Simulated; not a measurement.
Reaction (substitution at a C–C bond): `N[SiH2]CCF` + `N=CO` → `O/C=N/CF` + `C[SiH2]N`

Calculated with an electronic-structure code (gas phase, PBE0-D4/def2-TZVP geometries, no zero-point term in ΔE). CCSD(T)/CBS is the MP2 limit (def2-TZVPP, def2-QZVPP) plus CCSD(T) − MP2 in def2-TZVPP, frozen cores. This one scheme is used for every species. Each species was taken in one conformer, which may not be the lowest.

| species | MP2/CBS(def2) energy (Eh) |
| --- | --- |
| `N[SiH2]CCF` | -524.44028 |
| `N=CO` | -169.67959 |
| `O/C=N/CF` | -308.09763 |
| `C[SiH2]N` | -386.02209 |

Problem. Work out ΔE.

Solution. ΔE = (-308.09763) + (-386.02209) − (-524.44028) − (-169.67959) = 0.00015 Eh = 0.00 eV. CCSD(T)/CBS gives +0.01 eV.

Largest T1 diagnostic among the species: 0.014.

In def2-TZVPP, CCSD(T) changes the Hartree–Fock value by +0.04 eV (the triples alone add −0.00 eV) and MP2 changes it by +0.04 eV.

Wall time of a run on species here: CCSD(T)/def2-QZVPP single point, 9.2 min. It ran on 2 threads of Arm Neoverse V2. Shared host; development build.
